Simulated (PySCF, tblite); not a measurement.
Cu2O4(CO2)- cluster complex, CCu₂O₆ (charge -1 and doublet state).
SMILES: `O=C1[O][Cu-]([O][Cu]2[O][O]2)[O]1`

Jobs on this species (9 atoms, 113 electrons) with PySCF (density fitting) and tblite. Hardware of each: an Arm Neoverse V1 with one thread (shared host). The host was shared with other jobs, so the times are rough.

| level and settings | work | basis functions | SCF cycles | wall time |
| --- | --- | --- | --- | --- |
| PBE0-D3(BJ)/def2-SVP, grid level 1 | geometry optimisation from a GFN2-xTB start shaken at random | 160 | ? | ? |
| UKS PBE0, IGLO-III on C O, def2-TZVP with a decontracted core on Cu, non-relativistic, mean-field spin-orbit, GIAO | unrestricted SCF, g, hyperfine, density and orbital grids written | 405 | 163 | 33 min |
| GFN2-xTB | L-BFGS relaxation | – | – | – |

Task: Fill in the missing figures.

Result: 
- PBE0-D3(BJ)/def2-SVP, grid level 1; geometry optimisation from a GFN2-xTB start shaken at random: 8.4 min, 143 SCF cycles
